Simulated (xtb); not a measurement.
C₆H₁₄N (SMILES CC(C)[N]C(C)C), doublet, at a GFN2-xTB geometry, atoms displaced at random by about 0.05 Å a coordinate; GFN1-xTB run with xtb 6.7.1.

xtb was given this input:
```
$ xtb mol.xyz --gfn 1 --uhf 1 --opt --input xcontrol --json

# file mol.xyz
21

C      1.94949740     1.13009330     0.51221190
C      1.12013494    -0.20294055     0.19759321
C      2.05426466    -1.21719419    -0.42156305
N      0.06035980     0.11707567    -0.37160215
C     -1.32160989     0.14213610     0.29573746
C     -2.01449538     1.28913699    -0.24847830
C     -2.01388540    -1.06611023    -0.00569880
H      2.14564265     1.47336174    -0.44756990
H      1.37749952     1.77699387     1.22334426
H      2.89297643     0.82631938     0.96174193
H      1.01568980    -0.67719673     1.28422967
H      1.43905813    -2.08134919    -0.62133446
H      3.01408587    -1.41592596     0.00454922
H      2.25508715    -0.75446426    -1.56439191
H     -1.13083276     0.20432478     1.24764639
H     -2.89373294     1.31195113     0.19763029
H     -2.09394506     1.21335486    -1.27304479
H     -1.55975686     2.32724071    -0.13480286
H     -1.53205807    -2.07628981     0.50997760
H     -2.12847802    -1.17923140    -1.04462400
H     -2.92139574    -1.04645986     0.61685576

# file xcontrol
$opt
  engine=lbfgs
$end
```

Output, abridged:

```
   ID    Z sym.   atoms
    1    6 C      1-3, 5-7
    2    7 N      4
    3    1 H      8-21

           -------------------------------------------------
          |                Calculation Setup                |
           -------------------------------------------------

           -------------------------------------------------
          |                 G F N 1 - x T B                 |
           -------------------------------------------------

          ...................................................
          :                      SETUP                      :
          :.................................................:
          :  # basis functions                  56          :
          :  # atomic orbitals                  56          :
          :  # shells                           42          :
          :  # electrons                        43          :
          :  # halogen bonds                     0          :
          :  max. iterations                   250          :
          :  Hamiltonian                  GFN1-xTB          :
          :  restarted?                      false          :
          :  GBSA solvation                  false          :
          :  PC potential                    false          :
          :  electronic temp.          300.0000000     K    :
          :  accuracy                    1.0000000          :
          :  -> integral cutoff          0.2500000E+02      :
          :  -> integral neglect         0.1000000E-07      :
          :  -> SCF convergence          0.1000000E-05 Eh   :
          :  -> wf. convergence          0.2000000E-04 e    :
          :  Broyden damping             0.4000000          :
          :  net charge                          0          :
          :  unpaired electrons                  1          :
          ...................................................

 iter      E             dE          RMSdq      gap      omega  full diag
   1    -23.5972193 -0.235972E+02  0.766E+00    5.24       0.0  T
   2    -23.6410861 -0.438668E-01  0.468E+00    6.02       1.0  T
   3    -23.6418331 -0.747013E-03  0.544E-01    6.23       1.0  T
   4    -23.6430260 -0.119286E-02  0.885E-02    6.20       1.0  T
   5    -23.6430829 -0.569259E-04  0.130E-02    6.15       1.7  T
   6    -23.6430839 -0.959140E-06  0.267E-03    6.15       8.2  T
   7    -23.6430839 -0.430722E-07  0.294E-04    6.15      74.2  T
   8    -23.6430839 -0.716255E-09  0.679E-05    6.15     321.5  T
[...]
 * total energy  :   -23.3793684 Eh     change       -0.8930692E-05 Eh
 * total energy  :   -23.3793760 Eh     change       -0.7596185E-05 Eh
 * total energy  :   -23.3793910 Eh     change       -0.1505740E-04 Eh
 * total energy  :   -23.3794028 Eh     change       -0.1171243E-04 Eh
 * total energy  :   -23.3794124 Eh     change       -0.9649582E-05 Eh
 * total energy  :   -23.3794247 Eh     change       -0.1230950E-04 Eh
 * total energy  :   -23.3794311 Eh     change       -0.6411805E-05 Eh
 * total energy  :   -23.3794434 Eh     change       -0.1223743E-04 Eh
 * total energy  :   -23.3794567 Eh     change       -0.1331972E-04 Eh
 * total energy  :   -23.3794732 Eh     change       -0.1647004E-04 Eh
 * total energy  :   -23.3794817 Eh     change       -0.8567828E-05 Eh
 * total energy  :   -23.3794860 Eh     change       -0.4327913E-05 Eh
   *** GEOMETRY OPTIMIZATION CONVERGED AFTER 18 CYCLES ***
         :: total energy             -23.379486046891 Eh    ::
[...]
    19H     0.03370  0.08862   0.966  0.000  0.000
    20H     0.03889  0.09436   0.961  0.000  0.000
    21H     0.02865  0.08118   0.971  0.000  0.000

Wiberg/Mayer (AO) data.
largest (>0.10) Wiberg bond orders for each atom

 ---------------------------------------------------------------------------
     #   Z sym  total        # sym  WBO       # sym  WBO       # sym  WBO
 ---------------------------------------------------------------------------
     1   6 C    3.992 --     8 H    0.987     9 H    0.986    10 H    0.985
                             2 C    0.952
     2   6 C    3.976 --     4 N    1.051     3 C    0.993    11 H    0.958
                             1 C    0.952
     3   6 C    3.996 --     2 C    0.993    13 H    0.987    14 H    0.986
                            12 H    0.986
     4   7 N    2.368 --     2 C    1.051     5 C    1.050
     5   6 C    3.976 --     4 N    1.050     6 C    0.993    15 H    0.958
                             7 C    0.953
     6   6 C    3.996 --     5 C    0.993    16 H    0.987    17 H    0.986
                            18 H    0.986
     7   6 C    3.993 --    20 H    0.987    19 H    0.986    21 H    0.985
                             5 C    0.953
     8   1 H    1.007 --     1 C    0.987
     9   1 H    1.007 --     1 C    0.986
    10   1 H    1.005 --     1 C    0.985
    11   1 H    1.007 --     2 C    0.958
    12   1 H    1.009 --     3 C    0.986
    13   1 H    1.005 --     3 C    0.987
    14   1 H    1.008 --     3 C    0.986
    15   1 H    1.007 --     5 C    0.958
    16   1 H    1.005 --     6 C    0.987
    17   1 H    1.007 --     6 C    0.986
    18   1 H    1.010 --     6 C    0.986
    19   1 H    1.007 --     7 C    0.986
    20   1 H    1.007 --     7 C    0.987
    21   1 H    1.005 --     7 C    0.985
 ---------------------------------------------------------------------------

Topologies differ in total number of bonds
Writing topology from bond orders to xtbtopo.mol

 dipole moment from electron density (au)
     X       Y       Z
  -0.0292  -0.1297   0.8493  total (Debye):    2.185

optimized geometry written to: xtbopt.xyz

           -------------------------------------------------
          | TOTAL ENERGY              -23.379486046891 Eh   |
          | GRADIENT NORM               0.000973594485 Eh/α |
          | HOMO-LUMO GAP               6.384629799540 eV   |
           -------------------------------------------------

normal termination of xtb
```
